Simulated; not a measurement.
Reactions of CH8AlGaOSi, SMILES `[CH3][AlH][O][SiH2][GaH2]`.

Program: an electronic-structure code. Geometries: PBE0-D4/def2-TZVP. ΔE: electronic, gas phase. CBS: MP2 limit from def2 TZ/QZ plus the TZ coupled-cluster correction, frozen cores. This one scheme is used for every species, atoms too. Open shells (•) are unrestricted, without spin–orbit coupling. Spin–orbit coupling would lower the free atoms: a little for Al, C, O, Si; clearly for Ga. Elements past krypton have def2 core potentials. For Ga, Sb outer-core shells are correlated without core-valence functions, so the limit isn't a true one: a few kJ/mol of doubt a bond, and 10 to 20 or more in all where bonds break to atoms. Scalar relativity is left out up to krypton. Each species was taken in one conformer, which may not be the lowest. Close contacts that the SMILES don't draw, and that count in the energies: S···Al 2.56 Å in `[CH3][AlH][O]CS`.

Task: Order these by ΔE at CCSD(T)/CBS, lowest first. (An estimate is asked.)
A. `[CH3][AlH][O][SiH2][GaH2]` + `FC[SiH3]` → `F[CH]([SiH3])[GaH2]` + `[CH3][AlH][O][SiH3]`
B. `[CH3][AlH][O][SiH2][GaH2]` + `CCNC` → `[CH3][AlH][O][SiH2]C` + `CC[NH][GaH2]`
C. `[CH3][AlH][O][SiH2][GaH2]` + `[SiH3]CS` → `[SiH3][SiH2][GaH2]` + `[CH3][AlH][O]CS`
D. `[CH3][AlH][O][SiH2][GaH2]` + `C#CC` → `C[SiH2][GaH2]` + `C#C[O][AlH][CH3]`
E. `[CH3][AlH][O][SiH2][GaH2]` + `[SiH3]P` → `P[SiH2][GaH2]` + `[CH3][AlH][O][SiH3]`
F. `[CH3][AlH][O][SiH2][GaH2]` + `C[CH2][AlH2]` → `[AlH2][CH2][GaH2]` + `[CH3][AlH][O][SiH2]C`
G. `[CH3][AlH][O][SiH2][GaH2]` → Al• + C• + Ga• + 8 H• + O• + Si•
H. `[CH3][AlH][O][SiH2][GaH2]` + `[CH3][SbH][OH]` → `[CH3][Sb]([OH])[GaH2]` + `[CH3][AlH][O][SiH3]`

Result: B (-132.9 kJ/mol), F (-79.9 kJ/mol), H (-45.9 kJ/mol), E (-14.4 kJ/mol), A (+16.3 kJ/mol), C (+149.0 kJ/mol), D (+164.8 kJ/mol), G (+4173.7 kJ/mol).

Largest T1 diagnostic: 0.018, for Al•.

Wall-clock times of runs on species here (7 to 14 atoms): PBE0-D4/def2-TZVP relaxation (19 runs), 4.9 s to 3.6 min each on 2 to 4 threads, plus one NVIDIA H100 GPU for one of the runs; PBE0-D4/def2-TZVP vibrational analysis (18 runs), 21 s to 5.7 min each on 2 to 4 threads, plus one NVIDIA H100 GPU for one of the runs. They ran on various AMD EPYC, Arm Neoverse and Intel Xeon processors (where recorded). Some hosts and some GPUs were shared, and the program was a development build.
